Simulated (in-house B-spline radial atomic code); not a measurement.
Configurations of the dubnium ion Db⁴⁺, with energies counted from [Rn] 5f14 (6d3/2)1. All numbers are computed (Dirac-Hartree-Fock, average of each configuration as written; Fermi nucleus of rms radius 5.95995 fm) with an all-electron radial atomic-structure program (B-spline basis), not measured. Energies include first-order Breit, QED and recoil terms.

Occupations are held fixed; configurations that lie above the ionisation limit could autoionise.

```
                                              configuration  E - E(ref) (eV)  highest orbital  its <r> (bohr)
                                         [Rn] 5f14 (9p3/2)1            31.91            9p3/2           8.642
 [Xe] 4f14 (5d3/2)4 (5d5/2)5 5f14 6s2 6p6 (6d3/2)1 (6g9/2)1           223.13            6g9/2           8.653
      [Xe] (4f5/2)6 (4f7/2)7 5d10 5f14 6s2 6p6 (6d3/2)1 8s1           752.17            8s1/2           4.617
[Xe] (4f5/2)6 (4f7/2)7 5d10 5f14 6s2 6p6 (6d3/2)1 (10p1/2)1           765.87           10p1/2           11.39
 [Xe] (4f5/2)5 (4f7/2)8 5d10 5f14 6s2 6p6 (6d5/2)1 (8p1/2)1           780.86            8p1/2           5.117
[Xe] (4f5/2)5 (4f7/2)8 5d10 5f14 6s2 6p6 (6d3/2)1 (10d5/2)1           791.79           10d5/2           14.27
```

(1) Order these further configurations by energy, lowest first.
A. [Rn] 5f14 (6d5/2)1
B. [Rn] 5f14 (6g9/2)1
C. [Xe] 4f14 5d10 5f14 6s2 (6p1/2)2 (6p3/2)3 (6d5/2)1 7s1
D. [Rn] (5f5/2)6 (5f7/2)7 (6d3/2)1 (8f5/2)1
E. [Xe] 4f14 5d10 5f14 6s2 (6p1/2)2 (6p3/2)3 (6d3/2)1 (8f7/2)1

(2) How far above the reference does [Rn] 5f14 (10p1/2)1 lie?

(3) How far above the reference does [Xe] 4f14 (5d3/2)4 (5d5/2)5 5f14 6s2 6p6 (6d3/2)1 (9g7/2)1 lie?

Answers

(1) A (1.3676 eV), B (34.066 eV), C (36.64 eV), D (58.795 eV), E (67.414 eV).

(2) 34.801 eV; its least bound orbital is 10p1/2 with <r> = 11.5 bohr.

(3) 228.41 eV; its least bound orbital is 9g7/2 with <r> = 22 bohr.

Run times: 14 timed runs behind this took 1.4 to 3.6 s of wall time each (median 1.7 s), on one thread (processor not recorded).
